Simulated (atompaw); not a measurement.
nobelium (No) PAW (atompaw): all-electron and pseudo phase curves

```json
{"Element": "No", "Generator": "atompaw 4.2.0.5", "Type": "PAW", "Functional": "PBE", "Relativity": "scalar-relativistic", "Frozen core": "[Xe] 4f14 5d10", "Valence charge": "24", "Reference configuration": "5f14 6s2 6p6 7s2 7p0", "Partial waves": "6s (bound): rc 2.25 bohr; 7s (bound): rc 3.00 bohr; 6p (bound): rc 2.05 bohr; 7p (bound, empty): rc 3.00 bohr; 6d channel at 0.05 Ry: rc 3.00 bohr; 5f (bound): rc 1.15 bohr; 5f channel at 1.2 Ry: rc 1.15 bohr", "Local potential": "troulliermartins scheme with l = 4 at 1 Ry, radius 2.70 bohr", "Core correction": "smooth core density matched at 2.95 bohr", "Augmentation charge": "sinc compensation charge, radius 2.55 bohr; PAW radius 3.00 bohr; waves and projectors: custom polynom vanderbiltortho"}
```

The phase is arctan(r·u′/u) with u = r·R(r), unwrapped; energies in Ry, scanned from -7 to 5 Ry. A pole is an energy at which the radial function vanishes at the test radius. The pseudo phase is shifted by a multiple of π to meet the all-electron one at the reference energy, and phase errors are pseudo minus all-electron; the curves can meet again beyond the range given. Levels narrower than the energy grid can be missing from the lists of poles.

Task: For each channel, where are the poles, and over which energies does the pseudopotential scatter like the atom?

Result:

| channel | radius (bohr) | reference energy (Ry) | poles, all-electron | poles, pseudo | unbroken range about the reference energy with phases within 0.05 rad | phase error 1 Ry above the reference energy (rad) |
| --- | --- | --- | --- | --- | --- | --- |
| s | 3.00 | -0.30 | -4.70, 1.72 | -4.70, 1.51 | below 2.0 | -0.012 |
| p | 3.00 | -0.06 | -1.76, 3.63 | -1.76, 3.01 | below 1.0 | -0.042 |
| d | 3.00 | 0.05 | 0.91 | 0.69, 2.86 | below 0.5 | -0.232 |
| f | 3.00 | -0.42 | -0.39, 3.81 | -0.39, 3.83 | the whole range | +0.000 |

Phases in the f channel:

```
E (Ry)  all-electron  pseudo
 -7.00         1.451   1.451
 -6.76         1.449   1.449
 -6.52         1.447   1.447
 -6.28         1.445   1.445
 -6.04         1.443   1.443
 -5.80         1.440   1.440
 -5.56         1.438   1.438
 -5.32         1.435   1.435
 -5.08         1.432   1.432
 -4.84         1.429   1.429
 -4.60         1.426   1.426
 -4.36         1.423   1.423
 -4.12         1.419   1.419
 -3.88         1.415   1.415
 -3.64         1.411   1.411
 -3.40         1.407   1.407
 -3.16         1.402   1.402
 -2.92         1.396   1.396
 -2.68         1.390   1.390
 -2.44         1.384   1.384
 -2.20         1.376   1.376
 -1.96         1.367   1.367
 -1.72         1.357   1.357
 -1.48         1.345   1.345
 -1.24         1.330   1.331
 -1.00         1.310   1.310
 -0.76         1.275   1.275
 -0.52         1.109   1.109
 -0.28        -1.768  -1.768
 -0.04        -1.847  -1.847
  0.20        -1.894  -1.894
  0.44        -1.945  -1.945
  0.68        -2.011  -2.011
  0.92        -2.108  -2.108
  1.16        -2.266  -2.266
  1.40        -2.552  -2.552
  1.64        -3.074  -3.073
  1.88        -3.706  -3.705
  2.12        -4.117  -4.115
  2.36        -4.336  -4.335
  2.60        -4.463  -4.461
  2.84        -4.544  -4.543
  3.08        -4.602  -4.600
  3.32        -4.646  -4.644
  3.56        -4.681  -4.679
  3.80        -4.712  -4.709
  4.04        -4.739  -4.736
  4.28        -4.766  -4.761
  4.52        -4.792  -4.786
  4.76        -4.820  -4.812
  5.00        -4.852  -4.841
```

Cost: the atompaw run behind this took 18 s (wall time) on one thread (processor not recorded).
